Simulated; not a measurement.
All-electron atom: Cl in [Ne] 3s2 3p5 (the NIST ground configuration). Calculated with a radial shooting solver on a logarithmic mesh with Libxc functionals: non-relativistic Kohn-Sham, PBE, spin-polarised, spherical densities, point nucleus; open shells are filled with parallel spins first.

Radial electron density D(r) = 4 pi r^2 rho(r):

```
   r/bohr * D(r) (the largest magnitude, 19.6, reaches the edge; | marks zero)
 0.003326 |*
 0.004262 | *
 0.005418 |  *
 0.006943 |   *
 0.008897 |      *
  0.01131 |         *
  0.01449 |              *
  0.01843 |                    *
  0.02361 |                           *
  0.03002 |                                    *
  0.03846 |                                             *
  0.04929 |                                                    *
  0.06266 |                                                      *
   0.0803 |                                                   *
   0.1021 |                                            *
   0.1308 |                                      *
   0.1663 |                                     *
   0.2131 |                                           *
   0.2731 |                                                    *
   0.3471 |                                                    *
   0.4448 |                                         *
   0.5655 |                         *
   0.7247 |            *
   0.9212 |         *
    1.181 |           *
    1.513 |           *
    1.923 |        *
    2.464 |    *
    3.133 | *
    4.015 *
    5.104 *
     6.54 *
```

D(r) has 3 maxima, at r = 0.0622, 0.315, 1.34 bohr, and minima at 0.152, 0.892 bohr, inside which lie 2.18, 10.36 electrons.

Time and hardware: the run behind this took 0.09 s on one thread (processor not recorded).
